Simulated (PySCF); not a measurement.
Isomers of C8H6O2.

All values: PBE0/pcSseg-1 (PySCF) at GFN2-xTB geometries, gas phase, one conformer each. Dipoles and anisotropies that the point group forbids are given as zero.

Question: Rank by dipole moment, highest first.
A. `[cH:1]1[cH:2][o:3][c:4](-[c:5]2[cH:6][cH:7][cH:8][o:9]2)[cH:10]1` with O3–C4–C5–C6 0°
B. `[CH2:1]=[CH:2][C:3]1=[CH:4][CH:5]=[CH:6][C:7](=[O:8])[C:9]1=[O:10]` with C1–C2–C3–C4 180°
C. `[CH:1]#[C:2]/[CH:3]=[CH:4]/[C:5]#[C:6][C:7](=[O:8])[O:9][CH3:10]` with C6–C7–O9–C10 180°
D. `C#Cc1ccc(=O)oc1C`
E. `[cH:1]1[cH:2][o:3][c:4](-[c:5]2[cH:6][cH:7][o:8][cH:9]2)[cH:10]1` with O3–C4–C5–C6 180°
F. `[CH2:1]=[C:2]([CH3:3])[C:4]#[C:5][C:6]#[C:7][C:8](=[O:9])[OH:10]` with C7–C8–O10–H 180°

Answer: B (5.11 D), D (4.27 D), F (3.17 D), C (1.99 D), E (1.02 D), A (0.00 D).

Question: Rank by LUMO energy, lowest first.
A. `[CH:1]#[C:2]/[CH:3]=[CH:4]/[C:5]#[C:6][C:7](=[O:8])[O:9][CH3:10]` with C6–C7–O9–C10 180°
B. `C#Cc1ccc(=O)oc1C`
C. phthalide, `O=C1OCC2=CC=CC=C12`
D. `[CH2:1]=[CH:2][C:3]1=[CH:4][CH:5]=[CH:6][C:7](=[O:8])[C:9]1=[O:10]` with C1–C2–C3–C4 180°
E. `[cH:1]1[cH:2][o:3][c:4](-[c:5]2[cH:6][cH:7][o:8][cH:9]2)[cH:10]1` with O3–C4–C5–C6 180°
F. `[cH:1]1[cH:2][o:3][c:4](-[c:5]2[cH:6][cH:7][cH:8][o:9]2)[cH:10]1` with O3–C4–C5–C6 0°

Answer: D (-3.84 eV), A (-2.50 eV), B (-1.91 eV), C (-1.53 eV), F (-0.81 eV), E (-0.49 eV).

Question: Rank by the lowest IAO charge on any atom, lowest value first.
A. `Cc1oc(ccc1C#C)=O`
B. `[CH2:1]=[CH:2][C:3]1=[CH:4][CH:5]=[CH:6][C:7](=[O:8])[C:9]1=[O:10]` with C1–C2–C3–C4 180°
C. `[cH:1]1[cH:2][o:3][c:4](-[c:5]2[cH:6][cH:7][cH:8][o:9]2)[cH:10]1` with O3–C4–C5–C6 0°
D. `[CH2:1]=[C:2]([CH3:3])[C:4]#[C:5][C:6]#[C:7][C:8](=[O:9])[OH:10]` with C7–C8–O10–H 180°

Answer: D (-0.469 e), A (-0.445 e), B (-0.348 e), C (-0.232 e).

All values together:

```csv
SMILES,μ (D),HOMO (eV),LUMO (eV),lowest IAO charge (e),highest IAO charge (e),lowest Hirshfeld charge (e),highest Hirshfeld charge (e)
C=CC1=CC=CC(=O)C1=O,5.11,-7.06,-3.84,-0.348 (O),+0.311 (C),-0.200 (O),+0.149 (C)
C#Cc1ccc(=O)oc1C,4.27,-6.77,-1.91,-0.445 (O),+0.491 (C),-0.275 (O),+0.186 (C)
c1coc(-c2ccoc2)c1,1.02,-5.96,-0.49,-0.235 (O),+0.179 (H),-0.091 (C),+0.066 (H)
O=C1OCc2ccccc21,5.24,-7.84,-1.53,-0.439 (O),+0.510 (C),-0.270 (O),+0.191 (C)
C=C(C)C#CC#CC(=O)O,3.17,-7.21,-2.40,-0.469 (O),+0.521 (C),-0.261 (O),+0.211 (C)
c1coc(-c2ccco2)c1,0.00,-5.77,-0.81,-0.232 (O),+0.174 (H),-0.089 (C),+0.064 (H)
C#C/C=C/C#CC(=O)OC,1.99,-7.21,-2.50,-0.442 (O),+0.507 (C),-0.250 (O),+0.208 (C)
```

Conformers: `[CH2:1]=[CH:2][C:3]1=[CH:4][CH:5]=[CH:6][C:7](=[O:8])[C:9]1=[O:10]` with C1–C2–C3–C4 180°; `[cH:1]1[cH:2][o:3][c:4](-[c:5]2[cH:6][cH:7][o:8][cH:9]2)[cH:10]1` with O3–C4–C5–C6 180°; `[CH2:1]=[C:2]([CH3:3])[C:4]#[C:5][C:6]#[C:7][C:8](=[O:9])[OH:10]` with C7–C8–O10–H 180°; `[cH:1]1[cH:2][o:3][c:4](-[c:5]2[cH:6][cH:7][cH:8][o:9]2)[cH:10]1` with O3–C4–C5–C6 0°; `[CH:1]#[C:2]/[CH:3]=[CH:4]/[C:5]#[C:6][C:7](=[O:8])[O:9][CH3:10]` with C6–C7–O9–C10 180°.

Timing: 7 timed runs behind this (PBE0/pcSseg-1 NMR shielding; inputs of 16 atoms) took 23 s to 1.9 min of wall time each (median 34 s), on one thread of Arm Neoverse N1 or Arm Neoverse V2 (where recorded). Some hosts were shared with other jobs, which can slow a run.
